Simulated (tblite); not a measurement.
Compound: C6H13O (doublet state).
SMILES with atom numbers: `[CH3:1][CH2:2][C@H:3]([CH3:4])[CH:5][O:6][CH3:7]` (hydrogens: H8, H9, H10 on C1; H11, H12 on C2; H13 on C3; H14, H15, H16 on C4; H17 on C5; H18, H19, H20 on C7)

The geometry is computed with GFN2-xTB (gas phase). This method treats the open shell by occupation alone, without spin polarisation.

Question: List the bond lengths, angles and torsions at this level.

Answer: 
```csv
bond,length (Å)
C1–C2,1.523
C2–C3,1.537
C3–C4,1.541
C3–C5,1.484
C5–O6,1.372
O6–C7,1.400
"C1–H8, C1–H9, C1–H10",1.088
C2–H11,1.092
C2–H12,1.092
C3–H13,1.094
"C4–H14, C4–H15, C4–H16",1.088
C5–H17,1.080
"C7–H18, C7–H19, C7–H20",1.094
```

Bonds in one row agree within 0.01 Å and their mean is given. A selection of angles:
```csv
angle,degrees
C2–C1–H8,110.7
C2–C1–H10,109.9
H8–C1–H9,108.5
H9–C1–H10,108.3
C1–C2–C3,112.0
C1–C2–H11,109.5
C1–C2–H12,109.6
C3–C2–H11,108.8
C3–C2–H12,109.0
H11–C2–H12,107.8
C2–C3–C4,109.7
C2–C3–C5,110.8
C2–C3–H13,109.2
C4–C3–C5,111.3
C4–C3–H13,108.4
C5–C3–H13,107.4
C3–C4–H14,110.2
H14–C4–H15,108.7
C3–C5–O6,116.9
C3–C5–H17,121.0
O6–C5–H17,117.7
C5–O6–C7,115.7
O6–C7–H18,106.8
O6–C7–H19,111.4
H18–C7–H19,109.5
```

Dihedral angles: C1–C2–C3–C4 -174° (antiperiplanar); C2–C3–C5–O6 -141° (anticlinal); C3–C5–O6–C7 -176° (antiperiplanar).

C5 (carbon bonded to C, O and H) has angles 121.0°, 117.7° and 116.9°, sum 355.6°, 0.16 Å off the plane of its three neighbours. O6 (oxygen bonded to 2 C) is bent (angle 115.7°). Of the pairs four or more bonds apart, C5···H10 is among the closest relative to their van der Waals radii: 2.65 Å, 91 % of the sum of Bondi's values. The 4 C–C bonds span 1.484 Å (C3–C5, drawn single) to 1.541 Å (C3–C4, drawn single), a spread of 0.057 Å. The 2 C–O bonds span 1.372 Å (C5–O6, drawn single) to 1.400 Å (O6–C7, drawn single), a spread of 0.028 Å.

Point group: C1 (no symmetry element, even within 0.4 Å). Its GFN2-xTB frequencies are all real (lowest 38 cm⁻¹). 2 starts were optimised and ended at 0.00 and 0.64 kcal/mol (GFN2-xTB); the lowest of these is shown.

The run took 0.98 s wall on Arm Neoverse N1, one thread, no GPU, shared host with 64 logical CPUs at a one-minute load of 56. These figures are those of the optimisation.

One conformer stands for the species.
